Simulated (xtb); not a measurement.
The xtb input, for GeCl4 set to a triplet (an excited state; the ground state is a closed-shell singlet):
```
$ xtb mol.xyz --gfn 2 --uhf 2 --opt vtight --json

# file mol.xyz
5

Cl    -0.94286294    -1.50304848    -1.19304458
Ge     0.05628909     0.07767388     0.00721307
Cl     2.06783681    -0.43313370     0.11038150
Cl    -0.30530192     1.83935102    -0.96180112
Cl    -0.87599948     0.01039052     1.92456806
```

Question: What is the computed total energy at the end of the optimisation (GFN2-xTB run with xtb 6.7.1)?

Answer: -550.0791 eV

Question: What is the computed dipole moment of this triplet at its optimised geometry (GFN2-xTB)?

Answer: 0.84 D
